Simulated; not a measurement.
Reactions of AlBH$_{6}$N$_{2}$ (`[BH2][Al]([NH2])[NH2]`).

Computed with an electronic-structure code on PBE0-D4/def2-TZVP structures; ΔE is electronic, products minus reactants. CCSD(T)/CBS adds triple-zeta CCSD(T) − MP2 to the extrapolated MP2 energy (def2 sets, frozen cores). This one scheme is used for every species. Functionals use def2-TZVPP. B3LYP here is the variant with VWN-RPA as its local correlation; programs differ in this. For Br, Ge outer-core shells are correlated without core-valence functions, which leaves a few kJ/mol of doubt a bond. Scalar relativity is left out up to krypton. One conformer a species, not always the lowest.

| reaction | B3LYP-D4 (kJ/mol) | ωB97M-V (kJ/mol) | B2PLYP (kJ/mol) |
| --- | --- | --- | --- |
| `[BH2][Al]([NH2])[NH2]` + `NB[SiH2][SiH3]` → `[NH2][Al]([NH2])[SiH2][SiH3]` + `BBN` | -43 | -40 | -40 |
| `[BH2][Al]([NH2])[NH2]` + `BCOC` → `[NH2][AlH][NH2]` + `BBCOC` | -34 | -33 | -31 |
| `[BH2][Al]([NH2])[NH2]` + `CBCF` → `BC(F)BC` + `[NH2][AlH][NH2]` | -56 | -61 | -55 |
| `[BH2][Al]([NH2])[NH2]` + `BCO[SiH3]` → `[NH2][Al]([NH2])[O][SiH3]` + `BCB` | -309 | -313 | -316 |
| `[BH2][Al]([NH2])[NH2]` + `B1N[SiH2]1` → `BN1B[SiH2]1` + `[NH2][AlH][NH2]` | -130 | -128 | -130 |
| `[BH2][Al]([NH2])[NH2]` + `C#[C][GeH]([CH3])[CH3]` → `C#[C][Al]([NH2])[NH2]` + `[BH2][GeH]([CH3])[CH3]` | -59 | -59 | -58 |
| `[BH2][Al]([NH2])[NH2]` + `[CH3][Al]([Cl])[Br]` → `[BH2][Al]([CH3])[NH2]` + `[NH2][Al]([Cl])[Br]` | 1 | 1 | 1 |
| `[BH2][Al]([NH2])[NH2]` + `OCO` → `BOCO` + `[NH2][AlH][NH2]` | -181 | -181 | -183 |
| `[BH2][Al]([NH2])[NH2]` + `[OH][GeH2][F]` → `B[O][GeH2][F]` + `[NH2][AlH][NH2]` | -179 | -179 | -181 |
| `[BH2][Al]([NH2])[NH2]` + `Cl[SiH]1N[SiH2]1` → `BN1[SiH2][SiH]1Cl` + `[NH2][AlH][NH2]` | -159 | -156 | -158 |

Q: Give the CCSD(T)/CBS values in the same order. (Best estimate.)

A: Computed: -38, -26, -52, -314, -123, -58, 2, -174, -173, -150 kJ/mol.

Largest T1 diagnostic: 0.014, for `B1N[SiH2]1`.

Wall times of runs on species here (6 to 14 atoms): PBE0-D4/def2-TZVPP single point (26 runs), 1 to 9 s each on 2 to 4 threads, plus one NVIDIA H100 GPU for one of the runs; B97M-V/def2-TZVPP single point (20 runs), 2.6 to 17 s each on 2 to 4 threads; PBE0-D4/def2-TZVP relaxation (26 runs), 6 to 70 s each on 2 to 4 threads, plus one NVIDIA H100 GPU for one of the runs; PBE0-D4/def2-TZVP vibrational analysis (20 runs), 34 s to 3.5 min each on 2 to 4 threads. They ran on various AMD EPYC, Arm Neoverse and Intel Xeon processors (where recorded). Some hosts and some GPUs were shared, and the program was a development build.
